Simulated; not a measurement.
Pm49+, configuration [He] 2s2 2p5 3s2 4f1 (not the ground configuration).

Calculated with a radial shooting solver on a logarithmic mesh with Libxc functionals: Dirac Kohn-Sham, exchange-only B88, spin-unpolarised, spherical densities, point nucleus; open shells are shared between the two j in proportion to 2j + 1.

Energy parts (eV):
part                  energy
total             -198222.15
kinetic            218428.20
electron-nucleus  -432072.33
Hartree             18332.63
exchange            -2910.64

Orbitals (lengths in bohr, moments of r in powers of bohr; <r^-3> diverges for s and p1/2):
orbital      occ.  eigenvalue (eV)  <r^-3>
1s1/2           2        -48814.91       -
2s1/2           2        -10813.05       -
2p1/2     1.66667        -10503.36       -
2p3/2     3.33333        -9912.908    8859
3s1/2           2        -4399.218       -
4f5/2    0.428571        -2130.822   52.40
4f7/2    0.571429        -2124.113   51.00

The highest occupied level is 4f7/2 at -2124.1 eV. Summed over all electrons, <r^2> = 0.3259 bohr^2, which gives a Langevin (diamagnetic) susceptibility term of -0.258 x 10^-6 cm^3/mol.

Time and hardware: the run behind this took 0.06 s on one thread (processor not recorded).
